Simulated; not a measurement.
Trial structure: [disilazane]+ (intended: bonds 1 H–N, 6 H–Si, 2 N–Si), torsions set: Si1-N2-Si3-H8 = 180 deg, H4-Si1-N2-Si3 = -60 deg.

```xyz
10

Si     1.0155    -0.6204     1.0264
N     -0.4188    -0.4490     0.0725
Si    -0.8278     0.7549    -1.1021
H      2.1098    -0.7656     0.0660
H      1.1380     0.5909     1.8329
H      0.9593    -1.7972     1.9031
H     -1.2155    -0.9399     0.4453
H     -2.1564     0.5294    -1.6855
H      0.1972     0.6524    -2.1413
H     -0.8012     2.0445    -0.4175
```
Charge +1, spin multiplicity 2.

Calculation: PBE0/def2-TZVP, unrestricted.

After 18 energy evaluations the energy has fallen by 8.51 kcal/mol and the intended bonds are there. The end point (C2v): probably a shallow saddle point (49i cm⁻¹; another run reaches a lower structure with the same bonds). The set torsions now read 122, 1°. The lowest imaginary mode moves mainly H6, H10, H5, H8, H9. The symmetry of the start probably held the run here.
Pushed off the saddle, the structure relaxes by a further 0.06 kcal/mol and now the bonds are those of the previous point (now against before: another conformation, H–Si–N–Si torsions 16/103/140° against 1/121/122°). The end point (C2): minimum. The set torsions now read 140, 16°.

Final geometry:
Bonds (Å): Si1–N2 1.815, Si1–H4 1.473, Si1–H5 1.477, Si1–H6 1.488, N2–Si3 1.815, N2–H7 1.023, Si3–H8 1.477, Si3–H9 1.473, Si3–H10 1.488; angles (°): N2–Si1–H4 105.3, N2–Si1–H5 105.1, N2–Si1–H6 100.5, H4–Si1–H5 116.6, H4–Si1–H6 114.1, H5–Si1–H6 113.1, Si1–N2–Si3 129.7, Si1–N2–H7 115.2, Si3–N2–H7 115.2, N2–Si3–H8 105.1, N2–Si3–H9 105.3, N2–Si3–H10 100.5, H8–Si3–H9 116.6, H8–Si3–H10 113.1, H9–Si3–H10 114.1.

At the end point <S²> = 0.76. Bonds are judged by distance (1.2 times the sum of covalent radii, 1.32 for bridging hydrogen, 1.5 where pieces are held stiffly; atoms across a flat four-ring of two O, N, S or halogen bridges, and doubly bridged s-block atoms, are not joined).
